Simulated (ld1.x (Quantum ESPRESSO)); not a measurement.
## Building the ultrasoft potential for Os (PBE, scalar-relativistic).

- Element: osmium (Os)
- Generator: ld1.x (Quantum ESPRESSO) 7.5
- Type: ultrasoft
- Functional: PBE
- Relativity: scalar-relativistic
- Frozen core: [Kr] 4d10 4f14
- Valence charge: 16
- Reference configuration: 5s2 5p6 5d6.5 6s1.5 6p0
- Partial waves: 5s (bound): rcut 1.30, rcutus 1.40 bohr; 6s (bound): rcut 1.30, rcutus 1.40 bohr; 5p (bound): rcut 1.55, rcutus 1.90 bohr; 6p (bound, empty): rcut 1.55, rcutus 1.90 bohr; 5d (bound): rcut 2.30, rcutus 2.55 bohr; 5d channel at 1.85 Ry: rcut 2.30, rcutus 2.55 bohr
- Local potential: all-electron potential smoothed inside 1.15 bohr (lloc = -1)
- Core correction: none
- Augmentation charge: PSQ, radius 1.45 bohr

All-electron outer shells of the reference configuration (PBE, scalar-relativistic, ld1.x):

```json
{"shell": "4d", "level (eV)": "-271.59", "outermost node (bohr)": "0.21", "outermost maximum (bohr)": "0.44"}
{"shell": "5s", "level (eV)": "-90.33", "outermost node (bohr)": "0.51", "outermost maximum (bohr)": "0.91"}
{"shell": "4f", "level (eV)": "-50.71", "outermost node (bohr)": "–", "outermost maximum (bohr)": "0.40"}
{"shell": "5p", "level (eV)": "-49.70", "outermost node (bohr)": "0.55", "outermost maximum (bohr)": "1.03"}
{"shell": "6s", "level (eV)": "-5.78", "outermost node (bohr)": "1.21", "outermost maximum (bohr)": "2.51"}
{"shell": "5d", "level (eV)": "-5.45", "outermost node (bohr)": "0.60", "outermost maximum (bohr)": "1.36"}
{"shell": "6p", "level (eV)": "-1.12", "outermost node (bohr)": "1.44", "outermost maximum (bohr)": "3.65"}
```

Is a potential produced?

No. ld1.x (Quantum ESPRESSO) 7.5 stopped with "find_q: problem finding q": no Bessel wave vectors were found that match the logarithmic derivative at the chosen radius.

Cost: the run behind this lasted 0.15 s of wall time on one thread (processor not recorded).
